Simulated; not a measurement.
Er III, 66 electrons, occupied as [Xe] 4f11.5 6p0.5 (fractional occupations, a model configuration). All-electron calculation, Dirac Kohn-Sham, XLYP, spin-unpolarised, spherical densities, finite nucleus; open shells fill j = l - 1/2 first; Fermi nuclear charge, rms radius 5.2516 fm. Program: a radial shooting solver on a logarithmic mesh with Libxc functionals.

Normalised radial functions P(r) = r R(r) (large component), r in bohr:

r            5p3/2    6p3/2
0.0007391   0.0004   0.0001
0.001175    0.0010   0.0004
0.00187     0.0024   0.0009
0.002973    0.0056   0.0020
0.004767    0.0132   0.0048
0.007581    0.0295   0.0106
0.01206     0.0619   0.0223
0.01918     0.1177   0.0425
0.0305      0.1889   0.0682
0.04851     0.2184   0.0788
0.07714     0.0896   0.0321
0.1237     -0.2122  -0.0769
0.1967     -0.2718  -0.0974
0.3128      0.2332   0.0860
0.4975      0.4170   0.1445
0.7913     -0.3771  -0.1511
1.258      -0.9398  -0.2762
2.002      -0.6054   0.1141
3.209      -0.1421   0.5533
5.103      -0.0092   0.4289
8.117      -0.0001   0.0944
12.91      0.0000   0.0034

5p3/2: eigenvalue -42.306 eV, 3 radial nodes at r = 0.0900, 0.262, 0.659 bohr, <r> = 1.50 bohr, 90 % of the charge inside 2.21 bohr. 6p3/2 (empty): eigenvalue -11.535 eV, 4 radial nodes at r = 0.0899, 0.261, 0.646, 1.81 bohr, <r> = 4.06 bohr, 90 % of the charge inside 5.84 bohr.

The run behind this needed 0.17 s of wall time on one thread of Arm Neoverse V2. The host was shared with other jobs, which can slow a run.
